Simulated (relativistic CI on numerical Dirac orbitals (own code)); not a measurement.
**Sg57+: computed level list**

Calculated at this level of theory: Dirac-Coulomb-Breit CI, KLI orbitals optimised for each configuration, model QED (radiative potential, 1s self-energy scaled to tabulated hydrogen-like ionisation energies), unscaled Slater integrals (own radial code, finite nucleus).

CI space (outside the closed core [Ar] 3d10): 4s²4p⁶4d¹⁰4f³, 4s²4p⁶4d⁹4f⁴, 4s²4p⁵4d¹⁰4f⁴, 4s²4p⁶4d¹⁰4f²5s, 4s²4p⁶4d¹⁰4f²5p, 4s²4p⁴4d¹⁰4f⁵, 4s²4p⁶4d¹⁰4f5s², 4s4p⁶4d¹⁰4f⁴, 4s²4p⁶4d⁹4f³5s, 4s²4p⁶4d¹⁰4f5s5p, 4s²4p⁶4d¹⁰4f²5d, 4s²4p⁶4d⁹4f²5s², 4s²4p⁶4d¹⁰4f5s5d, 4s²4p⁶4d⁹4f³5p, 4s²4p⁶4d¹⁰4f5p², 4s²4p⁶4d¹⁰4f²5f, 4p⁶4d¹⁰4f⁵, 4s²4p⁶4d¹⁰4f²5g, 4s²4p⁶4d¹⁰4f5p5d, 4s²4p⁶4d¹⁰4f²6s, 4s²4p⁵4d¹⁰4f³5s, 4s²4p⁵4d¹⁰4f²5s², 4s²4p⁶4d¹⁰4f5d², 4s²4p⁶4d¹⁰4f²6p, 4s²4p⁶4d¹⁰4f²6d, 4s²4p⁶4d¹⁰4f²6g, 4s4p⁶4d¹⁰4f²5s², 4s²4p⁶4d¹⁰4f²7s, 4p⁶4d¹⁰4f⁴5s. Levels of other configurations are missing.

The lowest level is 4s²4p⁶4d¹⁰4f³ ⁴I°9/2, with 57 % of that term; Hund's rules for 4s²4p⁶4d¹⁰4f³ give ⁴I° with J = 9/2, in agreement.

```csv
No.,Configuration,Term,J,E (cm⁻¹),%,Next component (%),jj configuration (%)
1,4s²4p⁶4d¹⁰4f³,⁴I°,9/2,0,57,35 ²H°,4f5/2^3 (98)
2,4s²4p⁶4d¹⁰4f³,²D°,3/2,78696,45,31 ⁴F°,4f5/2^3 (98)
3,4s²4p⁶4d¹⁰4f³,⁴G°,5/2,129376,39,38 ²F°,4f5/2^3 (98)
4,4s²4p⁶4d¹⁰4f³,⁴I°,11/2,246401,85,13 ²H°,4f5/2^2 4f7/2 (99)
5,4s²4p⁶4d¹⁰4f³,²G°,9/2,285857,35,31 ⁴I°,4f5/2^2 4f7/2 (98)
6,4s²4p⁶4d¹⁰4f³,²K°,13/2,314081,58,29 ⁴I°,4f5/2^2 4f7/2 (96)
7,4s²4p⁶4d¹⁰4f³,⁴F°,5/2,317010,63,22 ²D°,4f5/2^2 4f7/2 (99)
8,4s²4p⁶4d¹⁰4f³,²G°,7/2,320083,54,22 ⁴F°,4f5/2^2 4f7/2 (99)
9,4s²4p⁶4d¹⁰4f³,⁴S°,3/2,320208,35,33 ⁴F°,4f5/2^2 4f7/2 (99)
10,4s²4p⁶4d¹⁰4f³,²L°,15/2,349454,50,40 ²K°,4f5/2^2 4f7/2 (97)
11,4s²4p⁶4d¹⁰4f³,⁴G°,7/2,357280,57,19 ²F°,4f5/2^2 4f7/2 (98)
12,4s²4p⁶4d¹⁰4f³,⁴D°,5/2,379215,38,31 ²D°,4f5/2^2 4f7/2 (98)
13,4s²4p⁶4d¹⁰4f³,⁴D°,1/2,379484,65,35 ²P°,4f5/2^2 4f7/2 (99)
14,4s²4p⁶4d¹⁰4f³,⁴D°,3/2,380422,42,37 ²D°,4f5/2^2 4f7/2 (98)
15,4s²4p⁶4d¹⁰4f³,²I°,11/2,381460,44,42 ²H°,4f5/2^2 4f7/2 (99)
16,4s²4p⁶4d¹⁰4f³,²H°,9/2,412096,39,30 ²G°,4f5/2^2 4f7/2 (93)
17,4s²4p⁶4d¹⁰4f³,⁴I°,13/2,523168,71,26 ²K°,4f5/2 4f7/2^2 (97)
18,4s²4p⁶4d¹⁰4f³,⁴D°,7/2,530821,39,36 ²F°,4f5/2^2 4f7/2 (85)
19,4s²4p⁶4d¹⁰4f³,²H°,9/2,564384,41,35 ⁴F°,4f5/2 4f7/2^2 (99)
20,4s²4p⁶4d¹⁰4f³,⁴I°,15/2,573921,48,39 ²L°,4f5/2 4f7/2^2 (93)
21,4s²4p⁶4d¹⁰4f³,²H°,11/2,575846,65,18 ⁴G°,4f5/2 4f7/2^2 (97)
22,4s²4p⁶4d¹⁰4f³,⁴F°,7/2,579145,48,40 ²G°,4f5/2 4f7/2^2 (97)
23,4s²4p⁶4d¹⁰4f³,⁴S°,3/2,590406,41,29 ²D°,4f5/2 4f7/2^2 (99)
24,4s²4p⁶4d¹⁰4f³,²D°,5/2,613663,67,22 ⁴F°,4f5/2 4f7/2^2 (99)
25,4s²4p⁶4d¹⁰4f³,⁴G°,9/2,615562,50,31 ²H°,4f5/2 4f7/2^2 (97)
26,4s²4p⁶4d¹⁰4f³,²I°,11/2,634135,38,33 ⁴G°,4f5/2 4f7/2^2 (98)
27,4s²4p⁶4d¹⁰4f³,²P°,1/2,634215,65,35 ⁴D°,4f5/2 4f7/2^2 (99)
28,4s²4p⁶4d¹⁰4f³,²I°,13/2,638975,85,15 ²K°,4f5/2 4f7/2^2 (99)
29,4s²4p⁶4d¹⁰4f³,²L°,17/2,647512,100,,4f5/2 4f7/2^2 (100)
30,4s²4p⁶4d¹⁰4f³,²D°,3/2,657216,45,41 ⁴D°,4f5/2 4f7/2^2 (99)
```

Energies count from the lowest computed level; ° marks odd parity. Filled j subshells are mostly left out of the jj labels.

The mean weight of the leading LS term, summed over parents, in these 30 levels is 54 %, and that of the leading jj configuration (from the same eigenvectors) 98 %, so jj coupling describes them better and the LS labels are nominal.

At this charge energies of transitions that change n are usually good to better than 1 %, and those within a shell (Δn = 0) to a few per cent.

LS names give the leading component of a level, which can be under half, so a name can repeat, a term be missing and a line seem to break the LS rules.

The calculation behind this took 11 s of wall time on one thread (processor not recorded).
